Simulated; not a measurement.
Reactions of C3H8Cl2InN (`CC(C)[NH][In]([Cl])[Cl]`).

Calculated with an electronic-structure code (gas phase, PBE0-D4/def2-TZVP geometries, no zero-point term in ΔE). CCSD(T)/CBS is the MP2 limit (def2-TZVPP, def2-QZVPP) plus CCSD(T) − MP2 in def2-TZVPP, frozen cores. This one scheme is used for every species. DFT in def2-TZVPP. Elements past krypton have def2 core potentials. For In, Sn outer-core shells are correlated without core-valence functions, which leaves a few kJ/mol of doubt a bond. Each species was taken in one conformer, which may not be the lowest.

| reaction | HF/CBS(def2) (kJ/mol) | r2SCAN-D4 (kJ/mol) | CCSD(T)/CBS(def2) (kJ/mol) |
| --- | --- | --- | --- |
| `CC(C)[NH][In]([Cl])[Cl]` + CH₃OH → `C[O][In]([Cl])[Cl]` + `CC(C)N` | -18 | -6 | 0 |
| `CC(C)[NH][In]([Cl])[Cl]` + H–F → `[F][In]([Cl])[Cl]` + `CC(C)N` | -64 | -37 | -20 |
| `CC(C)[NH][In]([Cl])[Cl]` + `CC(=O)CC(C)=O` → `CC(=O)CC(=O)CC(C)C` + `[NH2][In]([Cl])[Cl]` | -25 | -20 | -22 |
| `CC(C)[NH][In]([Cl])[Cl]` + H₂O → `[OH][In]([Cl])[Cl]` + `CC(C)N` | -29 | -11 | -1 |
| `CC(C)[NH][In]([Cl])[Cl]` + `CCCCF` → `[F][In]([Cl])[Cl]` + `CCCCNC(C)C` | -38 | -33 | -30 |
| `CC(C)[NH][In]([Cl])[Cl]` + CH₃NH₂ → `C[NH][In]([Cl])[Cl]` + `CC(C)N` | -8 | 5 | 6 |
| `CC(C)[NH][In]([Cl])[Cl]` + NH₃ → `[NH2][In]([Cl])[Cl]` + `CC(C)N` | -15 | 4 | 8 |
| `CC(C)[NH][In]([Cl])[Cl]` → `[NH2][In]([Cl])[Cl]` + `C=CC` | 37 | 82 | 80 |
| `CC(C)[NH][In]([Cl])[Cl]` + `CC(C)[O][Sn][OH]` → `CC(C)[O][Sn][O]C(C)C` + `[NH2][In]([Cl])[Cl]` | -16 | -5 | 0 |
| `CC(C)[NH][In]([Cl])[Cl]` + H₂ → `CC(C)[NH][InH][Cl]` + HCl | 81 | 89 | 88 |

Largest T1 diagnostic: 0.016, for `CC(C)[O][Sn][OH]`.

Wall times of runs on species here (2 to 15 atoms): CCSD(T)/def2-QZVPP single point (6 runs), 0.15 to 87 s each on 2 threads; PBE0-D4/def2-TZVP vibrational analysis (16 runs), 0.15 s to 3.5 min each on 2 to 4 threads, plus one NVIDIA H100 GPU for one of the runs. They ran on various AMD EPYC and Arm Neoverse processors (where recorded). Some hosts and some GPUs were shared, and the program was a development build.
